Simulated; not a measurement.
All-electron atom: Cm XXXVII in [Xe] 4f4 6s2 (not the ground configuration). Method: Dirac Kohn-Sham, PBE, spin-unpolarised, spherical densities, finite nucleus; open shells fill j = l - 1/2 first; Fermi nuclear charge, rms radius 5.8153 fm; computed with a radial shooting solver on a logarithmic mesh with Libxc functionals.

Spin-orbit splittings of the eigenvalues, e(l+1/2) - e(l-1/2), with zeta = 2 splitting/(2l+1) and mean radii in bohr:

shell  occ.  splitting (eV)  zeta (eV)  <r> j=l-1/2  <r> j=l+1/2
2p        6            4734       3156      0.04256      0.05336
3p        6            1112      741.3       0.1289       0.1478
3d       10           220.0      87.99       0.1272       0.1327
4p        6           329.6      219.7       0.2842       0.3163
4d       10           63.06      25.22       0.3064       0.3152
4f        4           18.74      5.355       0.2893       0.2932
5p        6           117.4      78.24       0.5364       0.5833
5d        0           22.53      9.010       0.5929       0.6052
6p        0           53.96      35.97       0.8815       0.9418

The run behind this took 0.13 s on one thread (processor not recorded).
